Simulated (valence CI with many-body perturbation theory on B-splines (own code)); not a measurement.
Cf XXVII: E2, M1 decay

Method: configuration interaction combined with many-body perturbation theory (CI+MBPT): four valence electrons over a frozen Dirac-Fock core [Xe] 4f14, a basis of 9 s, 9 p, 10 d, 8 f, 5 g, 3 h, 1 i functions for each j, with the one-electron correlation potential Σ1, the two-electron term Σ2, the three-electron term Σ3, Breit, model QED; selected CI, second order for the rest (own B-spline code, finite nucleus).

No measured spectrum was set against this ion. As an estimate, large intervals hold to a few tenths of a per cent, small ones and those within an open d or f shell to about a per cent. Only levels of the ground parity were solved; by the run's estimate the other parity begins above the list, which can be wrong where configurations are misplaced.

Lines 51 to 100 of 118 in falling wavelength, among levels below 627690 cm⁻¹, chosen from the decays that carry over 1 % of a level's rate. Wavelengths and rates use the calculated energies. Electric multipoles are in the length gauge, E1 and E2 with the static RPA response of the core. S is in atomic units (e²a₀⁴ for E2 and M2, e²a₀⁶ for E3), for M1 in squared Bohr magnetons. Weak lines are less certain than strong ones. Lines between different terms over intervals too small for the method are left out, as are lines whose strength nearly cancels. The highest levels of a list are the least certain.

Levels are named by their leading jj configuration (3d3/2^4 stands for four electrons in 3d with j = 3/2), which in mixed levels can hold well under half, so a name can repeat and another be missing. Letters in brackets count levels of one name in rising energy.

```tsv
λ vac (Å)	Upper	Lower	Type	A (s⁻¹)	S (a.u.)
759.3	(5d3/2 5d5/2^3) J=2 [a]	(5d3/2^2 5d5/2^2) J=2 [b]	M1	1.87e+04	1.52e+00
756.2	(5d3/2^2 5d5/2^2) J=6	(5d3/2^3 5d5/2) J=4	E2	1.64e+01	4.71e-02
755.5	(5d3/2 5d5/2^3) J=3 [a]	(5d3/2^2 5d5/2^2) J=3 [a]	M1	3.25e+04	3.64e+00
754.0	(5d3/2^2 5d5/2^2) J=2 [a]	(5d3/2^3 5d5/2) J=1	M1	5.33e+04	4.24e+00
753.6	(5d3/2 5d5/2^3) J=4 [a]	(5d3/2^2 5d5/2^2) J=4 [a]	M1	5.76e+04	8.23e+00
751.4	(5d3/2 5d5/2^3) J=4 [b]	(5d3/2^2 5d5/2^2) J=4 [c]	M1	1.40e+04	1.98e+00
749.6	(5d3/2^2 5d5/2^2) J=2 [b]	(5d3/2^3 5d5/2) J=3	M1	1.94e+02	1.51e-02
736.1	(5d3/2^2 5d5/2^2) J=3 [b]	(5d3/2^3 5d5/2) J=2	M1	8.03e+02	8.31e-02
735.5	(5d3/2 5d5/2^3) J=2 [a]	(5d3/2^2 5d5/2^2) J=3 [b]	M1	2.19e+04	1.62e+00
735.4	(5d3/2 5d5/2^3) J=5	(5d3/2^2 5d5/2^2) J=5	M1	1.25e+04	2.03e+00
735.3	(5d5/2^4) J=2	(5d3/2 5d5/2^3) J=3 [b]	M1	8.88e+03	6.54e-01
734.4	(5d3/2 5d5/2^3) J=3 [b]	(5d3/2^2 5d5/2^2) J=2 [b]	M1	9.69e+03	9.96e-01
732.1	(5d5/2^4) J=4	(5d3/2 5d5/2^3) J=5	M1	1.47e+04	1.92e+00
726.8	(5d3/2 5d5/2^3) J=1 [b]	(5d3/2^2 5d5/2^2) J=2 [c]	M1	1.95e+04	8.32e-01
724.8	(5d3/2 5d5/2^3) J=3 [b]	(5d3/2^2 5d5/2^2) J=4 [b]	M1	7.22e+03	7.13e-01
721.6	(5d3/2 5d5/2^3) J=6	(5d3/2^2 5d5/2^2) J=5	M1	2.12e+04	3.84e+00
721.4	(5d3/2 5d5/2^3) J=3 [c]	(5d3/2^2 5d5/2^2) J=2 [c]	M1	1.42e+04	1.38e+00
719.5	(5d3/2^2 5d5/2^2) J=3 [b]	(5d3/2^3 5d5/2) J=4	M1	1.94e+04	1.88e+00
713.7	(5d3/2^2 5d5/2^2) J=2 [b]	(5d3/2^3 5d5/2) J=2	M1	9.38e+03	6.32e-01
712.1	(5d3/2 5d5/2^3) J=3 [b]	(5d3/2^2 5d5/2^2) J=3 [b]	M1	2.12e+04	1.99e+00
711.9	(5d5/2^4) J=2	(5d3/2 5d5/2^3) J=2 [a]	M1	3.17e+04	2.12e+00
711.8	(5d3/2 5d5/2^3) J=3 [a]	(5d3/2^2 5d5/2^2) J=2 [a]	M1	5.26e+04	4.92e+00
707.0	(5d3/2^2 5d5/2^2) J=4 [b]	(5d3/2^3 5d5/2) J=4	M1	2.28e+02	2.68e-02
702.3	(5d3/2^3 5d5/2) J=2	(5d3/2^4) J=0	E2	9.26e+01	7.06e-02
697.7	(5d3/2 5d5/2^3) J=2 [a]	(5d3/2^2 5d5/2^2) J=1	M1	9.02e+03	5.68e-01
677.8	(5d3/2 5d5/2^3) J=2 [b]	(5d3/2^2 5d5/2^2) J=2 [c]	M1	2.18e+04	1.26e+00
675.6	(5d3/2 5d5/2^3) J=5	(5d3/2^2 5d5/2^2) J=4 [a]	M1	7.51e+03	9.45e-01
665.7	(5d5/2^4) J=4	(5d3/2 5d5/2^3) J=3 [a]	M1	3.79e+04	3.73e+00
665.6	(5d3/2 5d5/2^3) J=1 [a]	(5d3/2^2 5d5/2^2) J=2 [a]	M1	4.65e+04	1.53e+00
661.3	(5d3/2 5d5/2^3) J=1 [a]	(5d3/2^2 5d5/2^2) J=0 [a]	M1	4.23e+04	1.36e+00
658.3	(5d5/2^4) J=4	(5d3/2 5d5/2^3) J=4 [a]	M1	6.00e+04	5.71e+00
631.5	(5d3/2^2 5d5/2^2) J=2 [c]	(5d3/2^3 5d5/2) J=3	M1	3.65e+04	1.70e+00
630.9	(5d5/2^4) J=0	(5d3/2 5d5/2^3) J=1 [b]	M1	1.08e+05	1.00e+00
629.8	(5d5/2^4) J=2	(5d3/2 5d5/2^3) J=1 [a]	M1	4.38e+04	2.03e+00
623.4	(5d3/2 5d5/2^3) J=2 [a]	(5d3/2^2 5d5/2^2) J=3 [a]	M1	1.99e+04	8.92e-01
615.3	(5d3/2 5d5/2^3) J=1 [b]	(5d3/2^2 5d5/2^2) J=2 [b]	M1	1.50e+03	3.88e-02
614.7	(5d3/2 5d5/2^3) J=0	(5d3/2^2 5d5/2^2) J=1	M1	4.15e+04	3.58e-01
606.5	(5d3/2 5d5/2^3) J=3 [b]	(5d3/2^2 5d5/2^2) J=3 [a]	M1	6.05e+03	3.50e-01
605.9	(5d3/2^2 5d5/2^2) J=2 [c]	(5d3/2^3 5d5/2) J=2	M1	1.24e+04	5.10e-01
604.7	(5d3/2 5d5/2^3) J=3 [c]	(5d3/2^2 5d5/2^2) J=4 [b]	M1	2.24e+03	1.29e-01
599.2	(5d3/2 5d5/2^3) J=3 [b]	(5d3/2^2 5d5/2^2) J=4 [a]	M1	6.91e+03	3.86e-01
598.5	(5d3/2^2 5d5/2^2) J=4 [c]	(5d3/2^3 5d5/2) J=3	M1	1.28e+04	9.19e-01
593.4	(5d5/2^4) J=2	(5d3/2 5d5/2^3) J=3 [a]	M1	3.18e+04	1.23e+00
590.1	(5d3/2^2 5d5/2^2) J=2 [b]	(5d3/2^3 5d5/2) J=1	M1	1.73e+03	6.59e-02
584.7	(5d3/2 5d5/2^3) J=4 [b]	(5d3/2^2 5d5/2^2) J=3 [b]	M1	1.50e+04	9.99e-01
579.8	(5d3/2 5d5/2^3) J=2 [b]	(5d3/2^2 5d5/2^2) J=2 [b]	M1	1.43e+03	5.18e-02
578.0	(5d3/2 5d5/2^3) J=3 [b]	(5d3/2^2 5d5/2^2) J=2 [a]	M1	1.33e+03	6.69e-02
574.2	(5d3/2 5d5/2^3) J=1 [b]	(5d3/2^2 5d5/2^2) J=1	M1	1.01e+04	2.14e-01
565.8	(5d3/2 5d5/2^3) J=2 [b]	(5d3/2^2 5d5/2^2) J=3 [b]	M1	4.47e+03	1.50e-01
543.2	(5d3/2 5d5/2^3) J=2 [b]	(5d3/2^2 5d5/2^2) J=1	M1	9.78e+03	2.91e-01
```

The calculation behind this took 2.1 min on one thread of Arm Neoverse V2. The host was shared, so the time is rough.
